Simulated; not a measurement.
All-electron atom: the berkelium ion Bk+ in [Rn] 5f(up 4.5, down 4.5) 7s(up 0.5, down 0.5) (fractional occupations, a model configuration).

All-electron calculation, scalar-relativistic Kohn-Sham, LDA (Slater exchange, Perdew-Wang correlation), spin-polarised, spherical densities, finite nucleus; Fermi nuclear charge, rms radius 5.82 fm (estimated from 0.836 A^(1/3) + 0.57 fm). Program: a radial shooting solver on a logarithmic mesh with Libxc functionals.

Energy parts (hartree):
| part | energy |
|---|---|
| total | -32032.3576 |
| kinetic | 38508.4782 |
| electron-nucleus | -81854.9029 |
| Hartree | 11818.3680 |
| exchange-correlation | -504.3009 |

Orbitals (lengths in bohr, moments of r in powers of bohr; r(max) is where P^2 peaks; r(90%) holds 90 % of the orbital's charge):
orbital,occ.,eigenvalue (hartree),r(max),<1/r>,r(90%),<r>
1s,2,-4849.781,0.007367,135.1,0.0235,0.01261
2s,2,-925.9612,0.04447,31.90,0.0828,0.05288
2p,6,-754.9352,0.03858,25.85,0.0819,0.05001
3s,2,-237.8911,0.1263,11.70,0.201,0.1366
3p,6,-190.9932,0.1304,10.02,0.213,0.1420
3d,10,-153.4191,0.1068,9.235,0.200,0.1295
4s,2,-62.57785,0.2804,5.127,0.420,0.2941
4p,6,-47.28361,0.3023,4.446,0.460,0.3190
4d,10,-32.99803,0.3048,4.015,0.487,0.3300
4f,14,-18.26614,0.2617,3.677,0.495,0.3215
5s,2,-14.38664,0.5739,2.359,0.847,0.6009
5p,6,-9.51583,0.6405,2.017,0.966,0.6794
5d,10,-4.70461,0.7174,1.686,1.15,0.7893
5f,9,-0.38015,0.8981,1.097,2.02,1.238
6s,2,-2.24813,1.211,0.9968,1.89,1.329
6p,6,-1.12346,1.470,0.7683,2.45,1.682
7s,1,-0.35038,3.133,0.3475,5.19,3.585

The highest occupied level is 7s at -9.534 eV. The density falls to 0.001 e/bohr^3 at r = 4.44 bohr. The electron density at the nucleus is 1.05e+07 e/bohr^3 (large components only).

Cost: the run behind this needed 0.35 s of wall time on one thread (processor not recorded).
